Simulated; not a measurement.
Coupled-cluster diagnostics for GeC₅.

Geometry of the singlet (PBE-D4/def2-SVP):

```xyz
6

Ge    1.818    0.810   -0.460
C     0.482    0.610    1.005
C    -0.674    0.125    1.382
C    -0.859   -0.809   -0.994
C     0.310   -0.258   -1.205
C    -1.077   -0.479    0.272
```

Correlated methods freeze 14 core orbitals; core or outer-core shells of Ge are correlated, in sets that lack core-valence functions. Another isomer (singlet) lies 0.63 eV lower at PBE0-D4/def2-TZVP; other spin states weren't run for this one.

(1) Estimate the CCSD(T) correlation energy, the shares of MP2 and (T), T1 and the reference's ⟨S²⟩ for: charge 0, singlet, own geometry in def2-TZVPP; and the rough time on 4 threads of Arm Neoverse V1 on a shared host.

Results:

(1) 
| state | basis | correlation (eV) | MP2 share (%) | (T) share (%) | T1 | ⟨S²⟩ (pure) | wall time | remarks |
| --- | --- | --- | --- | --- | --- | --- | --- | --- |
| charge 0, singlet, own geometry | def2-TZVPP | -28.147 | 93.1 | 6.9 | 0.032 | 0.00 (0.00) | 1.7 min | large T1 (0.032), restricted SCF unstable |
Customary marks for T1 are 0.02 (closed shells), 0.045 (open shells) and about 0.05 (3d metals). T1 exceeds 0.02 in 1 of 1 rows and 0.045 in 0; the higher it lies, the less the single-reference result can be trusted.
